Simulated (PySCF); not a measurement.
Ground-state electric properties of a mixed set of molecules.

All values: PBE0/pcSseg-1 (PySCF) at PBE0-D3(BJ)/def2-SVP geometries, gas phase, one conformer each.

Question: Rank by the highest IAO charge on any atom, highest value first.
A. `O([SiH2]C(C)C)[SiH2]C#C`
B. `C#CC[C@@H](C)[SiH2]O[SiH3]`
C. `FC(F)[C@@H]1COCC[SiH2]1`
D. `CC#CCB(F)F`

Answer: A (+1.016 e), B (+0.990 e), D (+0.764 e), C (+0.738 e).

Question: Rank by HOMO–LUMO gap, lowest first.
A. `C#C[SiH2]O[SiH2]C(C)C`
B. `CC#CCB(F)F`
C. `FC(F)[C@@H]1COCC[SiH2]1`
D. `C#CC[C@@H](C)[SiH2]O[SiH3]`
E. `CCCO[SiH2]C#C[SiH3]`

Answer: E (7.23 eV), A (7.36 eV), B (7.53 eV), D (7.73 eV), C (8.36 eV).

Question: Rank by the lowest Hirshfeld charge on any atom, highest value first.
A. `CC#CCB(F)F`
B. `FC(F)[C@@H]1COCC[SiH2]1`
C. `CCCO[SiH2]C#C[SiH3]`
D. `C#C[SiH2]O[SiH2]C(C)C`

Answer: A (-0.140 e), B (-0.166 e), C (-0.222 e), D (-0.305 e).

All values together:

| SMILES | formula | μ (D) | HOMO (eV) | LUMO (eV) | lowest IAO charge (e) | highest IAO charge (e) | lowest Hirshfeld charge (e) | highest Hirshfeld charge (e) |
| --- | --- | --- | --- | --- | --- | --- | --- | --- |
| C#C[SiH2]O[SiH2]C(C)C | C5H12OSi2 | 1.72 | -7.90 | -0.54 | -0.864 (O) | +1.016 (Si) | -0.305 (O) | +0.423 (Si) |
| FC(F)[C@@H]1COCC[SiH2]1 | C5H10F2OSi | 2.37 | -7.60 | 0.76 | -0.557 (C) | +0.738 (Si) | -0.166 (C) | +0.328 (Si) |
| CC#CCB(F)F | C4H5BF2 | 1.50 | -7.27 | 0.26 | -0.471 (C) | +0.764 (B) | -0.140 (F) | +0.330 (B) |
| C#CC[C@@H](C)[SiH2]O[SiH3] | C5H12OSi2 | 0.66 | -7.69 | 0.04 | -0.869 (O) | +0.990 (Si) | -0.306 (O) | +0.403 (Si) |
| CCCO[SiH2]C#C[SiH3] | C5H12OSi2 | 1.20 | -8.12 | -0.89 | -0.634 (O) | +1.004 (Si) | -0.222 (O) | +0.415 (Si) |

Conformers: `[CH:1]#[C:2][SiH2:3][O:4][SiH2:5][CH:6]([CH3:7])[CH3:8]` with C2–Si3–O4–Si5 4°, Si3–O4–Si5–C6 28°, O4–Si5–C6–C7 180°; `[F:1][CH:2]([F:3])[C@@H:4]1[CH2:5][O:6][CH2:7][CH2:8][SiH2:9]1` with F1–C2–C4–C5 65°, C2–C4–C5–O6 174°, C4–C5–O6–C7 74°, C5–O6–C7–C8 -72°, O6–C7–C8–Si9 56°; `[CH3:1][C:2]#[C:3][CH2:4][B:5]([F:6])[F:7]` with C3–C4–B5–F6 180°; `[CH:1]#[C:2][CH2:3][C@@H:4]([CH3:5])[SiH2:6][O:7][SiH3:8]` with C2–C3–C4–C5 60°, C3–C4–Si6–O7 -60°, C4–Si6–O7–Si8 -70°; `[CH3:1][CH2:2][CH2:3][O:4][SiH2:5][C:6]#[C:7][SiH3:8]` with C1–C2–C3–O4 180°, C2–C3–O4–Si5 180°, C3–O4–Si5–C6 -58°.

Cost: 5 timed runs behind this (PBE0/pcSseg-1 NMR shielding; inputs of 12 to 20 atoms) needed 12 to 95 s of wall time each (median 72 s), on one thread of various Arm Neoverse and Intel Xeon processors. The hosts were shared, so the times are rough.
